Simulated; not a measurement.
Reaction (ligand exchange at the Si–O bond): `[SiH3][O][Hf]([Cl])([Cl])[Cl]` + `CC(N)N` → `CC(N)N[SiH3]` + `[OH][Hf]([Cl])([Cl])[Cl]`

Gas-phase electronic energies from the program, PBE0-D4/def2-TZVP geometries. CCSD(T)/CBS is the MP2 limit (def2-TZVPP, def2-QZVPP) plus CCSD(T) − MP2 in def2-TZVPP, frozen cores. DFT in def2-TZVPP. def2 core potentials past Kr. For Hf outer-core shells are correlated without core-valence functions, which leaves a few kJ/mol of doubt a bond. One conformer a species, not always the lowest.

`[SiH3][O][Hf]([Cl])([Cl])[Cl]`:

Cartesian coordinates in Å:
```
Si 0.608 0.109 -1.742
O 0.063 0.011 -0.186
Hf -0.560 -0.100 1.604
Cl 0.782 1.266 2.938
Cl -2.778 0.627 1.660
Cl -0.412 -2.324 2.301
H 1.281 -1.165 -2.093
H 1.566 1.237 -1.842
H -0.549 0.340 -2.640
```

`CC(N)N`:

Cartesian coordinates in Å:
```
C 0.950 -0.162 0.794
C -0.378 0.073 0.092
N -0.833 -1.027 -0.737
N -0.249 1.216 -0.791
H 1.233 0.694 1.415
H 0.891 -1.039 1.443
H 1.738 -0.322 0.053
H -1.154 0.211 0.864
H -0.129 -1.227 -1.440
H -0.966 -1.863 -0.181
H -1.140 1.405 -1.233
H 0.036 2.041 -0.280
```

`CC(N)N[SiH3]`:

```xyz
15

C     0.425   -1.403    0.902
C     0.474   -0.440   -0.271
N     1.834   -0.353   -0.753
N    -0.123    0.852    0.048
Si   -1.736    1.282   -0.359
H    -0.600   -1.535    1.251
H     0.837   -2.375    0.624
H     1.016   -1.009    1.737
H    -0.127   -0.856   -1.089
H     2.461   -0.099    0.002
H     1.904    0.371   -1.458
H     0.289    1.285    0.863
H    -1.911    2.723   -0.042
H    -2.808    0.525    0.358
H    -1.933    1.032   -1.812
```

`[OH][Hf]([Cl])([Cl])[Cl]`:

```xyz
6

O     0.197   -1.240   -0.785
Hf   -0.054    0.336    0.213
Cl    1.991    1.447    0.423
Cl   -1.588    1.710   -0.891
Cl   -0.871   -0.217    2.331
H     0.325   -2.036   -1.291
```

(1) Is it downhill or uphill in electronic energy at CCSD(T)/CBS, and by how much? (An estimate is asked.)

(2) What do these levels give: PBE0-D4, ωB97X-V, PBE, HF/def2-TZVPP, SCS-MP2/def2-TZVPP, CCSD(T)/def2-TZVPP, HF/def2-QZVPP, MP2/def2-QZVPP, SCS-MP2/def2-QZVPP, HF/CBS(def2), MP2/CBS(def2), CCSD/CBS(def2)? (Best estimate.)

Largest T1 diagnostic among the species: 0.014.

## Answers

(1) The program gave: Uphill: ΔE = +67.1 kJ/mol.

(2) The calculation gave: PBE0-D4 59.8, ωB97X-V 62.8, PBE 59.5, HF/def2-TZVPP 79.2, SCS-MP2/def2-TZVPP 72.2, CCSD(T)/def2-TZVPP 69.9, HF/def2-QZVPP 80.9, MP2/def2-QZVPP 68.1, SCS-MP2/def2-QZVPP 71.1, HF/CBS(def2) 81.2, MP2/CBS(def2) 66.3, CCSD/CBS(def2) 68.5 kJ/mol.

The D4 term adds −3.6 kJ/mol with B3LYP and −1.8 kJ/mol with PBE0; it sums over pairs of atoms, weighted by their polarisabilities, and B3LYP, whose exchange is more repulsive, gets the larger term. In def2-TZVPP, CCSD(T) changes the Hartree–Fock value by −9.3 kJ/mol (the triples alone add −1.3 kJ/mol) and MP2 changes it by −10.1 kJ/mol.

B3LYP here is the variant with VWN-RPA as its local correlation; programs differ in this.

Wall times of runs on species here (6 to 15 atoms): PBE0-D4/def2-TZVPP single point (4 runs), 3.7 to 6 s each on 2 to 4 threads, plus one NVIDIA H100 GPU for one of the runs; wB97X-V/def2-TZVPP single point (4 runs), 7.5 to 11 s each on 2 to 4 threads, plus one NVIDIA H100 GPU for one of the runs; MP2/def2-QZVPP single point (4 runs), 4.8 to 43 s each on 2 to 4 threads, plus one NVIDIA H100 GPU for one of the runs; PBE0-D4/def2-TZVP relaxation (4 runs), 22 to 63 s each on 2 to 4 threads, plus one NVIDIA H100 GPU for one of the runs; PBE0-D4/def2-TZVP vibrational analysis (3 runs), 87 s to 3.5 min each on 2 to 4 threads, plus one NVIDIA H100 GPU for one of the runs; CCSD(T)/def2-TZVPP single point (4 runs), 6.5 s to 18 min each on 2 to 4 threads, plus one NVIDIA H100 GPU for one of the runs. They ran on various AMD EPYC, Arm Neoverse and Intel Xeon processors. The hosts and some GPUs were shared, and the program was a development build.
